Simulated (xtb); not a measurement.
xtb input (GFN2-xTB):

```bash
xtb mol.xyz --gfn 2 --ohess tight --chrg -1 --uhf 0
```
mol.xyz:
```
4

Bi     0.03937752     0.01735890     0.88885165
F      1.37690142    -0.95802994    -0.35195346
F      0.11479262     1.61853948    -0.41185470
O     -1.48145509    -0.71974973    -0.19181566
```

Output:

```
           -------------------------------------------------
          |                Calculation Setup                |
           -------------------------------------------------

           -------------------------------------------------
          |                 G F N 2 - x T B                 |
           -------------------------------------------------

        Reference                      10.1021/acs.jctc.8b01176
      * Hamiltonian:
        H0-scaling (s, p, d)           1.850000    2.230000    2.230000
        zeta-weighting                 0.500000
      * Dispersion:
        s8                             2.700000
        a1                             0.520000
        a2                             5.000000
        s9                             5.000000
      * Repulsion:
        kExp                           1.500000    1.000000
        rExp                           1.000000
      * Coulomb:
        alpha                          2.000000
        third order                    shell-resolved
        anisotropic                    true
        a3                             3.000000
        a5                             4.000000
        cn-shift                       1.200000
        cn-exp                         4.000000
        max-rad                        5.000000

          ...................................................
          :                      SETUP                      :
          :.................................................:
          :  # basis functions                  16          :
          :  # atomic orbitals                  16          :
          :  # shells                            8          :
          :  # electrons                        26          :
          :  max. iterations                   250          :
          :  Hamiltonian                  GFN2-xTB          :
          :  restarted?                      false          :
          :  GBSA solvation                  false          :
          :  PC potential                    false          :
          :  electronic temp.          300.0000000     K    :
          :  accuracy                    1.0000000          :
          :  -> integral cutoff          0.2500000E+02      :
          :  -> integral neglect         0.1000000E-07      :
          :  -> SCF convergence          0.1000000E-05 Eh   :
          :  -> wf. convergence          0.1000000E-03 e    :
          :  Broyden damping             0.4000000          :
          :  net charge                         -1          :
          :  unpaired electrons                  0          :
          ...................................................

 iter      E             dE          RMSdq      gap      omega  full diag
   1    -16.0782645 -0.160783E+02  0.923E+00    6.25       0.0  T
   2    -16.1140785 -0.358139E-01  0.681E+00    4.08       1.0  T
   3    -16.1187396 -0.466110E-02  0.339E+00    4.49       1.0  T
   4    -16.1193049 -0.565356E-03  0.731E-01    4.01       1.0  T
   5    -16.1197066 -0.401677E-03  0.419E-01    4.20       1.0  T
   6    -16.1196897  0.169038E-04  0.332E-01    4.22       1.0  T
[...]
molecular quadrupole (traceless):
                xx          xy          yy          xz          yz          zz
 q only:       -5.174       1.975      -8.280       0.950       0.893      13.453
  q+dip:       -6.125       1.657      -8.749       0.870       0.886      14.874
   full:       -6.238       1.396      -8.480       0.304       0.601      14.718

           -------------------------------------------------
          |                Geometry Summary                 |
           -------------------------------------------------

      molecular mass/u    :      262.9766103
   center of mass at/Å    :        0.0070333      -0.0020077       0.4666594
  moments of inertia/u·Å² :        0.1139264E+03   0.1621146E+03   0.2119425E+03
rotational constants/cm⁻¹ :        0.1479695E+00   0.1039859E+00   0.7953871E-01

 * 1 selected distances

     #   Z          #   Z                                           value/Å
     1  83 Bi       4   8 O                                       1.8593989 (max)

 * 1 distinct bonds (by element types)

   Z      Z             #   av. dist./Å        max./Å        min./Å
   8 O   83 Bi          1     1.8593989     1.8593989     1.8593989

           -------------------------------------------------
          |               Frequency Printout                |
           -------------------------------------------------
 projected vibrational frequencies (cm⁻¹)
eigval :       -0.00    -0.00    -0.00     0.00     0.00     0.00
eigval :       75.18   148.06   152.23   288.29   328.68   688.47
 reduced masses (amu)
   1: 28.78   2:127.51   3:102.57   4:148.14   5: 95.70   6: 81.85   7: 33.99   8: 21.66
   9: 39.89  10: 45.11  11: 33.60  12: 30.12
 IR intensities (km·mol⁻¹)
   1:  4.19   2:  5.35   3:  9.56   4:  5.66   5:  9.09   6: 13.46   7: 15.55   8:  9.03
   9: 54.70  10:152.33  11: 77.63  12:138.88
 Raman intensities (Ä⁴*amu⁻¹)
   1:  0.00   2:  0.00   3:  0.00   4:  0.00   5:  0.00   6:  0.00   7:  0.00   8:  0.00
   9:  0.00  10:  0.00  11:  0.00  12:  0.00
 output can be read by thermo (or use thermo option).
 writing <g98.out> molden fake output.
 recommended (thermochemical) frequency scaling factor: 1.0
           -------------------------------------------------
          |             Thermodynamic Functions             |
           -------------------------------------------------

cs  symmetry found (for desy threshold:  0.10E+00) used in thermo

          ...................................................
          :                      SETUP                      :
          :.................................................:
          :  # frequencies                           6      :
          :  # imaginary freq.                       0      :
          :  linear?                             false      :
          :  only rotor calc.                    false      :
          :  symmetry                               cs      :
          :  rotational number                       1      :
          :  scaling factor                  1.0000000      :
          :  rotor cutoff                   50.0000000 cm⁻¹ :
          :  imag. cutoff                  -20.0000000 cm⁻¹ :
          :.................................................:

    mode    ω/cm⁻¹     T·S(HO)/kcal·mol⁻¹    T·S(FR)/kcal·mol⁻¹   T·S(vib)
   ------------------------------------------------------------------------
       1     75.18    -1.19647 ( 83.63%)    -0.93533 ( 16.37%)    -1.15374
       2    148.06    -0.80409 ( 98.72%)    -0.73474 (  1.28%)    -0.80320
       3    152.23    -0.78836 ( 98.85%)    -0.72653 (  1.15%)    -0.78765
Note: The following floating-point exceptions are signalling: IEEE_UNDERFLOW_FLAG IEEE_DENORMAL
normal termination of xtb
       4    288.29    -0.44245 ( 99.91%)    -0.53744 (  0.09%)    -0.44253
   ------------------------------------------------------------------------

   temp. (K)  partition function   enthalpy   heat capacity  entropy
                                   cal/mol     cal/K/mol   cal/K/mol   J/K/mol
 298.15  VIB   21.5                 1887.165      9.754     12.277
         ROT  0.151E+06              888.752      2.981     26.681
         INT  0.325E+07             2775.918     12.735     38.958
         TR   0.413E+28             1481.254      4.968     42.581
         TOT                        4257.1715    17.7028    81.5385   341.1572

       T/K    H(0)-H(T)+PV         H(T)/Eh          T*S/Eh         G(T)/Eh
   ------------------------------------------------------------------------
    298.15    0.678423E-02    0.106136E-01    0.387416E-01   -0.281280E-01
   ------------------------------------------------------------------------

         :::::::::::::::::::::::::::::::::::::::::::::::::::::
         ::                  THERMODYNAMIC                  ::
         :::::::::::::::::::::::::::::::::::::::::::::::::::::
         :: total free energy         -16.172745830271 Eh   ::
         ::.................................................::
         :: total energy              -16.144617867284 Eh   ::
         :: zero point energy           0.003829385751 Eh   ::
         :: G(RRHO) w/o ZPVE           -0.031957348738 Eh   ::
         :: G(RRHO) contrib.           -0.028127962987 Eh   ::
         :::::::::::::::::::::::::::::::::::::::::::::::::::::

optimized geometry written to: xtbopt.xyz

           -------------------------------------------------
          | TOTAL ENERGY              -16.144617867284 Eh   |
          | TOTAL ENTHALPY            -16.134004246892 Eh   |
          | TOTAL FREE ENERGY         -16.172745830271 Eh   |
          | GRADIENT NORM               0.000047760370 Eh/α |
          | HOMO-LUMO GAP               3.843660007294 eV   |
           -------------------------------------------------

------------------------------------------------------------------------
------------------------------------------------------------------------
 total:
 SCF:
 ANC optimizer:
 analytical hessian:
```
